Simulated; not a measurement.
Results at the PBE0-D4/def2-TZVP geometry: LUMO energy (PBE/def2-TZVPP) -1.67 eV; size of the dipole moment (PBE/def2-TZVPP) 2.07 D; HOMO energy (PBE0/def2-TZVPP) -5.61 eV.

Each molecule was computed in one conformer, which needn't be the lowest.

Problem. Which molecule gave them?
A. `C[SiH](F)CS`
B. `N[SiH2][SeH]`
C. `O[SiH2]N1C=C1S`
D. `S=C1CS1`

Solution. C. The others give `N[SiH2][SeH]`: -0.66, 1.97, -6.88; `C[SiH](F)CS`: -0.53, 1.56, -6.85; `S=C1CS1`: -3.03, 2.32, -6.65.

Wall times of runs on species here: PBE0-D4/def2-TZVP vibrational analysis (2 runs), 63 s to 2 min each. They ran on 2 threads of Arm Neoverse V1 or Arm Neoverse V2. Shared hosts; development build.
